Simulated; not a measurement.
Species: Rn V. Configuration: [Xe] 4f14 5d(up 5, down 4) 6s2 6p3 (not the ground configuration).

All-electron calculation, scalar-relativistic Kohn-Sham, r2SCAN, spin-polarised, spherical densities, finite nucleus; open shells are filled with parallel spins first (spin-orbit coupling, left out, can overturn this in heavy ions); meta-GGA in the generalised Kohn-Sham scheme; Fermi nuclear charge, rms radius 5.6915 fm. Program: a radial shooting solver on a logarithmic mesh with Libxc functionals.

Energy parts (eV):
total: -640687.57
kinetic: 734227.31
electron-nucleus: -1602882.69
Hartree: 239349.98
exchange-correlation: -11382.18

Orbitals (lengths in bohr, moments of r in powers of bohr; r(90%) holds 90 % of the orbital's charge):
\begin{tabular}{lrrrrrr}
orbital & occ. & eigenvalue (eV) & <r> & <r^4> & <r^2> & r(90%) \\ \hline
1s up & 1 & -98721.28 & 0.01504 & 2.787e-07 & 0.0003154 & 0.0277 \\
1s down & 1 & -98721.12 & 0.01504 & 2.787e-07 & 0.0003154 & 0.0277 \\
2s up & 1 & -18053.14 & 0.06324 & 0.00003937 & 0.004752 & 0.0985 \\
2s down & 1 & -18052.89 & 0.06324 & 0.00003937 & 0.004751 & 0.0985 \\
2p up & 3 & -15318.34 & 0.05800 & 0.00003380 & 0.004120 & 0.0948 \\
2p down & 3 & -15318.07 & 0.05800 & 0.00003380 & 0.004120 & 0.0948 \\
3s up & 1 & -4479.854 & 0.1630 & 0.001397 & 0.03043 & 0.239 \\
3s down & 1 & -4479.762 & 0.1630 & 0.001397 & 0.03043 & 0.239 \\
3p up & 3 & -3703.447 & 0.1659 & 0.001598 & 0.03193 & 0.248 \\
3p down & 3 & -3703.317 & 0.1659 & 0.001598 & 0.03193 & 0.248 \\
3d up & 5 & -2956.811 & 0.1506 & 0.001231 & 0.02653 & 0.233 \\
3d down & 5 & -2956.592 & 0.1506 & 0.001231 & 0.02653 & 0.233 \\
4s up & 1 & -1115.165 & 0.3565 & 0.02947 & 0.1433 & 0.510 \\
4s down & 1 & -1114.852 & 0.3565 & 0.02947 & 0.1433 & 0.510 \\
4p up & 3 & -859.8869 & 0.3812 & 0.03993 & 0.1650 & 0.551 \\
4p down & 3 & -859.6052 & 0.3812 & 0.03990 & 0.1650 & 0.551 \\
4d up & 5 & -577.6805 & 0.3985 & 0.05215 & 0.1830 & 0.591 \\
4d down & 5 & -577.3450 & 0.3984 & 0.05206 & 0.1829 & 0.591 \\
4f up & 7 & -270.6483 & 0.4070 & 0.07172 & 0.1961 & 0.638 \\
4f down & 7 & -270.2493 & 0.4067 & 0.07135 & 0.1957 & 0.637 \\
5s up & 1 & -256.1288 & 0.7685 & 0.6169 & 0.6601 & 1.09 \\
5s down & 1 & -254.7160 & 0.7684 & 0.6164 & 0.6600 & 1.09 \\
5p up & 3 & -181.1851 & 0.8660 & 1.029 & 0.8424 & 1.24 \\
5p down & 3 & -179.7335 & 0.8655 & 1.021 & 0.8408 & 1.24 \\
5d up & 5 & -96.6456 & 1.054 & 2.494 & 1.266 & 1.55 \\
5d down & 4 & -94.9529 & 1.046 & 2.387 & 1.245 & 1.53 \\
6s up & 1 & -66.7363 & 1.726 & 15.44 & 3.314 & 2.44 \\
6s down & 1 & -62.7763 & 1.702 & 14.75 & 3.229 & 2.41 \\
6p up & 3 & -48.4551 & 2.028 & 29.46 & 4.574 & 2.87 \\
6p down & 0 & -43.9778 & 2.015 & 29.02 & 4.525 & 2.86 \\
\end{tabular}

The highest occupied level is 6p up at -48.455 eV. The electron density at the nucleus is 4.092e+06 e/bohr^3 (large components only). Spin moment in Bohr magnetons: 4. The spin density at the nucleus is -43.85 e/bohr^3 (1s -3.86, 2s -1.78, 3s 3.37, 4s 8.23, 5s -6.16, 6s -43.66). The density falls to 0.001 e/bohr^3 at r = 3.58 bohr. Summed over all electrons, <r^2> = 44.35 bohr^2, which gives a Langevin (diamagnetic) susceptibility term of -35.1 x 10^-6 cm^3/mol.

Cost: the calculation behind this needed 0.21 s of wall time on one thread (processor not recorded).
